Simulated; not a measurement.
**Reading a saddle point**

A first-order saddle point of C2H8Ge, singlet, PBE0-D4/def2-TZVP, with one imaginary mode of 1205i cm⁻¹:

| atom | x (Å) | y (Å) | z (Å) |
| --- | --- | --- | --- |
| Ge1 | -0.6510 | -0.4378 | 0.3119 |
| H2 | -0.5946 | -1.9866 | 0.0092 |
| H3 | 0.3778 | -1.5995 | -0.5031 |
| C4 | 0.8557 | 0.1436 | 1.4491 |
| C5 | -0.8084 | 0.6287 | -1.3431 |
| H6 | 0.4861 | 0.8775 | 2.1663 |
| H7 | 1.6607 | 0.5898 | 0.8664 |
| H8 | 1.2434 | -0.7103 | 2.0054 |
| H9 | -1.2255 | 0.0095 | -2.1378 |
| H10 | -1.4959 | 1.4552 | -1.1592 |
| H11 | 0.1519 | 1.0298 | -1.6651 |

Basis: def2-TZVPP and def2-QZVPP; cores frozen in the correlated methods. Filled d shells of the heavier atoms are correlated. The def2 sets are not built for correlating such inner shells, so the correlated values are less sure here. Extrapolation: Hartree–Fock as exp(−7.88 √X), correlation as X^−2.97.

(1) Which contacts change along the imaginary mode, and what lies on either side? (A judgement: the text doesn't fix the answer.)

(2) Which side is lower, and how far does the saddle lie above each? (Judge from chemistry; the value comes from the calculation.)

T1 diagnostic: at most 0.011. The restricted Hartree–Fock reference is unstable towards an unrestricted one at one or more of these structures.

Answers

(1) Computed: The step is C₂H₈Ge ([CH3][GeH2][CH3]) → C₂H₆Ge ([CH3][Ge][CH3]) + H₂, with the molecules in contact on both sides. Shortening one way: H2–H3; lengthening the same way: Ge1–H2, Ge1–H3.
```json
{"pair": "H2–H3", "one side (Å)": "2.50", "saddle (Å)": "1.17", "other side (Å)": "0.76"}
{"pair": "Ge1–H2", "one side (Å)": "1.54", "saddle (Å)": "1.58", "other side (Å)": "2.26"}
{"pair": "Ge1–H3", "one side (Å)": "1.54", "saddle (Å)": "1.75", "other side (Å)": "2.39"}
```

(2) Computed: The side with Ge1–H2, Ge1–H3 short is lower by 41.26 kcal/mol; the saddle lies 57.85 kcal/mol above it and 16.60 kcal/mol above the other (CCSD(T) at an estimated basis limit (MP2 extrapolated from triple and quadruple zeta, plus CCSD(T) − MP2 in triple zeta); electronic energies).

Losses and insertions of silylenes and their heavier kin drive the gas-phase chemistry of silicon and germanium vapour deposition.

Labels in which every atom is bracketed show which atoms are joined, not bond orders.

For scale, one of the runs: CCSD(T)/def2-TZVPP, 222 basis functions (an equivalent command: `dft run in.yaml --threads 4`). The run took 90 s on 4 CPU threads (shared host), with 3.5 GiB of host memory at its peak.
